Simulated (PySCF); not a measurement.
# Computed spin Hamiltonian

Species: C4H6FO2 (doublet state).
Atom-mapped SMILES: `[CH2:1][O:2]/[C:3]([F:4])=[CH:5]\[O:6][CH3:7]` (hydrogens: H8, H9 on C1; H10 on C5; H11, H12, H13 on C7)

Cartesian coordinates in Å at the GFN2-xTB level; atoms count from 1:
```
atom  x, y, z in Å
C1     2.163   -0.647   -0.791
O2     0.913   -0.342   -0.384
C3     0.638    0.726    0.352
F4     1.705    1.509    0.670
C5    -0.559    1.129    0.821
O6    -1.784    0.571    0.674
C7    -1.892   -0.621   -0.072
H8     2.225   -1.538   -1.376
H9     3.001   -0.032   -0.537
H10   -0.596    2.032    1.409
H11   -2.949   -0.881   -0.059
H12   -1.562   -0.477   -1.104
H13   -1.310   -1.428    0.380
```

The hyperfine couplings belong to this conformer and change with its torsions.

Computed with PySCF 2.14.0, UKS B3LYP, pcH-1 on C F H O, non-relativistic, mean-field spin-orbit, GIAO. Isolated species at its GFN2-xTB geometry (one conformer only). GFN2-xTB frequencies show an imaginary mode (157i cm⁻¹), so this geometry is no minimum at that level. The geometry wasn't refined by DFT: couplings that depend on bond lengths, twists or pyramidal angles can differ widely from those at the functional's own minimum. No stability test was run, so a lower SCF solution isn't excluded.

```json
{
  "g1, g2, g3": "2.00212, 2.00331, 2.00420",
  "g_iso": "2.00321",
  "Form of g": "rhombic: the two nearest values differ by 43 % of g3 − g1",
  "⟨S²⟩": "0.7568 (exact 0.7500)",
  "α and β electrons": "28, 27",
  "HOMO–LUMO gap, α and β orbitals": "5.79, 4.60 eV",
  "Total energy": "-406.22386 Eh"
}
```

Hyperfine couplings atom by atom, in G; T1 to T3 are the principal values of the dipolar part; ρ(0) is the spin density at the nucleus (MHz turned into gauss with g_iso; 10 G = 1 mT):

| atom | isotope | a_iso | T1 | T2 | T3 | Mulliken spin population | ρ(0) (bohr⁻³) |
| --- | --- | --- | --- | --- | --- | --- | --- |
| C1 | 13C | 28.8 | -27.4 | -26.6 | 54.0 | 0.92 | 0.0718 |
| O2 | 17O | -6.6 | -20.9 | 10.1 | 10.8 | 0.09 | 0.0307 |
| C3 | 13C | -5.9 | -5.0 | 1.7 | 3.3 | -0.08 | -0.0146 |
| F4 | 19F | -5.1 | -8.3 | 3.0 | 5.3 | 0.00 | -0.0034 |
| C5 | 13C | 4.5 | -4.2 | -3.8 | 8.0 | 0.13 | 0.0111 |
| O6 | 17O | -1.3 | -3.9 | 1.9 | 2.0 | 0.02 | 0.0062 |
| C7 | 13C | -0.3 | -0.2 | 0.0 | 0.2 | 0.00 | -0.0009 |
| H8 | 1H | -22.2 | -12.9 | 0.0 | 12.9 | -0.04 | -0.0139 |
| H9 | 1H | -22.6 | -13.0 | 0.1 | 12.9 | -0.04 | -0.0142 |
| H10 | 1H | -3.6 | -1.9 | -0.3 | 2.2 | -0.01 | -0.0023 |
| H11 | 1H | -0.1 | -0.3 | -0.2 | 0.5 | 0.00 | -0.0001 |
| H12 | 1H | 1.1 | -0.7 | -0.3 | 1.0 | 0.00 | 0.0007 |
| H13 | 1H | 1.2 | -0.7 | -0.3 | 1.0 | 0.00 | 0.0007 |

The largest Mulliken spin populations are on C1 (+0.92), C5 (+0.13), O2 (+0.09) and C3 (-0.08). C1 is the only atom above +0.15. The positive populations add up to 1.17 and the negative ones to -0.17, together 2S = 1. The angles at C1 add up to 360.0°, so it is planar; its axial dipolar tensor and the negative couplings of its protons fit spin in a p orbital normal to that plane.

Axes: g3 points within 1° of the C5–H10 bond.

Under fast tumbling the dipolar parts average out, and these isotropic splittings remain: 1 × 1H (H9, I = 1/2, 2 lines) with 2.26 mT, 1 × 1H (H8, I = 1/2, 2 lines) with 2.22 mT, 1 × 19F (F4, I = 1/2, 2 lines) with 0.51 mT, 1 × 1H (H10, I = 1/2, 2 lines) with 0.36 mT and 3 × 1H (H11/H12/H13, I = 1/2, 4 lines) with 0.07 mT.

Class means assume fast exchange of nuclei equivalent by connectivity; if that motion is slow, each nucleus keeps its own coupling. H8 and H9 aren't averaged: C1 is flat or nearly so (angle sum 360°), and its turn about the short C1–O2 bond (1.35 Å) is taken as slow.

The 13C coupling of C1 (80.7 MHz) shows only in satellite lines or after enrichment, since that isotope makes up about 1.07 % of natural carbon.

The 17O coupling of O2 (-18.6 MHz) shows only in satellite lines or after enrichment, since that isotope makes up about 0.038 % of natural oxygen.

β density exceeds α density at some nuclei, such as C3 (-0.0146), H9 (-0.0142) and H8 (-0.0139), spin density in bohr⁻³. In a single determinant that takes different orbitals for the two spins, that is spin polarisation.

Run time: the PySCF run behind this (13 atoms in its input) needed 69 s on one thread of Arm Neoverse N1, with a peak memory of 0.91 GiB. The host was shared with other jobs.
